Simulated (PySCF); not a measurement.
# Electron correlation in Br⁻ (bromine, charge -1)

[Kr], closed-shell 1S. Computed with PySCF 2.14 in def2-QZVPPD (12s8p5d4f1g, 98 functions), with no relativity, point nucleus. Frozen: [Ar] 3d10; 8 electrons correlated.

| level | correlation energy (mhartree) |
| --- | --- |
| CCSD | -204.48 |
| (T) | -8.65 |
| CCSD(T) | -213.13 |

Diagnostics: T1 = 0.0043, D1 = 0.0083, largest double amplitude 0.035.

**Question.** Is a single reference adequate?

**Answer.** Yes, within this model without spin-orbit coupling: T1 lies below 0.03 and no double amplitude reaches 0.07.
